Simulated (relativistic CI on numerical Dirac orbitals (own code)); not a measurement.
**Radial parameters of Es VII**

Computed by Dirac-Coulomb-Breit CI, separate exchange-only KLI orbitals for each configuration, model QED (radiative potential, 1s self-energy scaled to tabulated hydrogen-like ionisation energies), unscaled Slater integrals (own radial code, finite nucleus).

Slater integrals F^k, G^k are unscaled and averaged over j, outside the closed core [Xe] 4f14 5d10 6p6; ζ comes from projecting the Hamiltonian with its Breit term on Σ l·s of the shell.

- 5f⁷6s²: F^2(5f,5f) = 101360, F^4(5f,5f) = 67038, F^6(5f,5f) = 49540, ζ(5f) = 4662.7 cm⁻¹; <r>(5f) = 0.9951, <r^2>(5f) = 1.159 (bohr units).
- 5f⁶6s²7s: F^2(5f,5f) = 103950, F^4(5f,5f) = 68958, F^6(5f,5f) = 51043, ζ(5f) = 4892.9, G^3(5f,7s) = 6613.6 cm⁻¹; <r>(5f) = 0.9735, <r^2>(5f) = 1.105, <r>(7s) = 2.444, <r^2>(7s) = 6.599 (bohr units).
- 5f⁹: F^2(5f,5f) = 99545, F^4(5f,5f) = 65709, F^6(5f,5f) = 48506, ζ(5f) = 4487.2 cm⁻¹; <r>(5f) = 1.011, <r^2>(5f) = 1.2 (bohr units).

Averages of the first 5 configurations, taken without configuration mixing, which lowers the lowest level and can move excited configurations by several eV; other configurations of the list can lie among them:

```csv
Configuration,Parity,States,Average energy above the lowest level (eV)
5f⁷6s²,odd,3432,12.9
5f⁶6s²7s,even,6006,46.1
5f⁹,odd,2002,125.2
5f⁸6s,even,6006,68.4
5f⁵6s²7s²,odd,2002,86.1
```

The run behind this needed 0.82 s of wall time on one thread (processor not recorded).
